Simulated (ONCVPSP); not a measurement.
## uranium (U): excitation energies, all-electron against ONCV

```
Element                 : U
Generator               : ONCVPSP 4.0.1
Type                    : optimised norm-conserving Vanderbilt (ONCV)
Functional              : PBE
Relativity              : scalar-relativistic
Frozen core             : [Xe] 4f14 5d10
Valence charge          : 14
Reference configuration : 5f3 6s2 6p6 6d1 7s2
Partial waves           : 6s+7s: rc 2.20 bohr, ncon 3, nbas 8, qcut 5.3 1/bohr, 2 projectors; 6p: rc 2.80 bohr, ncon 3, nbas 6, qcut 4.7 1/bohr, 2 projectors, debl 1.1 Ha; 6d: rc 4.00 bohr, ncon 4, nbas 8, qcut 3.7 1/bohr, 2 projectors, debl 2.1 Ha; 5f: rc 1.35 bohr, ncon 5, nbas 8, qcut 7.6 1/bohr, 1 projector
Local potential         : polynomial inside 1.00 bohr (lpopt 5, dvloc0 6 Ha)
Core correction         : none
```

Energies are relative to the spin-unpolarised reference configuration 5f3 6s2 6p6 6d1 7s2; without spin polarisation the order of configurations can differ from experiment. Not all tests gave a result: 1 of 4 tests not solved or not reliable.

```json
{"valence configuration": "5f3 6s2 6p6 6d1 7s1", "charge": "+1", "ΔE all-electron (eV)": "6.706", "error AE − PS (meV)": "-4.1"}
{"valence configuration": "5f3 6s2 6p6 6d1 7s0", "charge": "+2", "ΔE all-electron (eV)": "18.754", "error AE − PS (meV)": "-12"}
{"valence configuration": "5f4 6s2 6p6 6d0 7s2", "charge": "0", "ΔE all-electron (eV)": "-0.113", "error AE − PS (meV)": "-66"}
```

Levels in the configuration 5f3 6s2 6p6 6d1 7s1:

```csv
level,all-electron (eV),pseudo (eV)
5f,-9.377,-9.390
6s,-53.935,-53.944
6p,-29.312,-29.311
6d,-7.874,-7.871
7s,-9.290,-9.291
```

Note: ghosts flagged at negative energy: s at -269.8 eV, p at -68.7 eV; GHOST(+) flagged for d at 100.9 eV. A true bound ghost makes a file unfit for plane-wave use.

Timing: the ONCVPSP run behind this took 5.3 s on one thread (processor not recorded).
